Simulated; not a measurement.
Values are calculated unless marked as measured or tabulated.
Ionisation ladder of berkelium, from Bk LXXXIX to Bk XCVII. Each ion is in the ground configuration listed by NIST, and IE = E(next ion) - E(this ion), with E = 0 for the bare nucleus. Code: a radial shooting solver on a logarithmic mesh with Libxc functionals. Model: non-relativistic Kohn-Sham, PBE, spin-polarised, spherical densities, point nucleus; open shells are filled with parallel spins first (spin-orbit coupling, left out, can overturn this in heavy ions); relativity is left out, which matters for an element this heavy.

[
 {"species": "Bk LXXXIX", "configuration": "[He] 2s2 2p5", "E (hartree)": "-16959.8550", "IE, Delta-SCF (eV)": "28214", "-e(HOMO) (eV)": "28007", "HOMO": "2p down", "<r> HOMO (bohr)": "0.0537", "IE, NIST (eV)": "28800", "kind": "theory", "error (eV)": "-586.5"},
 {"species": "Bk XC", "configuration": "[He] 2s2 2p4", "E (hartree)": "-15923.0272", "IE, Delta-SCF (eV)": "28619", "-e(HOMO) (eV)": "28418", "HOMO": "2p down", "<r> HOMO (bohr)": "0.0535", "IE, NIST (eV)": "29300", "kind": "theory", "error (eV)": "-680.6"},
 {"species": "Bk XCI", "configuration": "[He] 2s2 2p3", "E (hartree)": "-14871.2853", "IE, Delta-SCF (eV)": "29170", "-e(HOMO) (eV)": "28957", "HOMO": "2p up", "<r> HOMO (bohr)": "0.0532", "IE, NIST (eV)": "29800", "kind": "theory", "error (eV)": "-630.2"},
 {"species": "Bk XCII", "configuration": "[He] 2s2 2p2", "E (hartree)": "-13799.3161", "IE, Delta-SCF (eV)": "29593", "-e(HOMO) (eV)": "29382", "HOMO": "2p up", "<r> HOMO (bohr)": "0.0530", "IE, NIST (eV)": "35500", "kind": "theory", "error (eV)": "-5907.4"},
 {"species": "Bk XCIII", "configuration": "[He] 2s2 2p1", "E (hartree)": "-12711.8066", "IE, Delta-SCF (eV)": "30007", "-e(HOMO) (eV)": "29802", "HOMO": "2p up", "<r> HOMO (bohr)": "0.0528", "IE, NIST (eV)": "36200", "kind": "theory", "error (eV)": "-6193.4"},
 {"species": "Bk XCIV", "configuration": "[He] 2s2", "E (hartree)": "-11609.0846", "IE, Delta-SCF (eV)": "30578", "-e(HOMO) (eV)": "30427", "HOMO": "2s", "<r> HOMO (bohr)": "0.0628", "IE, NIST (eV)": "37000", "kind": "theory", "error (eV)": "-6421.6"},
 {"species": "Bk XCV", "configuration": "[He] 2s1", "E (hartree)": "-10485.3496", "IE, Delta-SCF (eV)": "30969", "-e(HOMO) (eV)": "30817", "HOMO": "2s up", "<r> HOMO (bohr)": "0.0626", "IE, NIST (eV)": "37458", "kind": "theory", "error (eV)": "-6489.0"},
 {"species": "Bk XCVI", "configuration": "[He]", "E (hartree)": "-9347.2759", "IE, Delta-SCF (eV)": "126353", "-e(HOMO) (eV)": "125754", "HOMO": "1s", "<r> HOMO (bohr)": "0.0155", "IE, NIST (eV)": "146917", "kind": "theory", "error (eV)": "-20563.5"},
 {"species": "Bk XCVII", "configuration": "1s1", "E (hartree)": "-4703.8705", "IE, Delta-SCF (eV)": "127999", "-e(HOMO) (eV)": "127396", "HOMO": "1s up", "<r> HOMO (bohr)": "0.0155", "IE, NIST (eV)": "149398", "kind": "theory", "error (eV)": "-21399.2"}
]

Reference values: NIST Atomic Spectra Database (exp. = measured, semi-emp. = semi-empirical, theory = theoretical value adopted there). Errors are taken from the NIST values before rounding. The ionisation energy per charge of the ion left behind rises most, in proportion, at Bk XCVI ([He]), from 325.98 to 1316.2 eV. Relativity is left out here, which matters for elements this heavy. Open shells are spherical and high-spin; term and fine-structure splittings are not resolved.

Cost: 9 timed runs behind this took 0.03 to 0.07 s of wall time each (median 0.05 s), on one thread (processor not recorded).
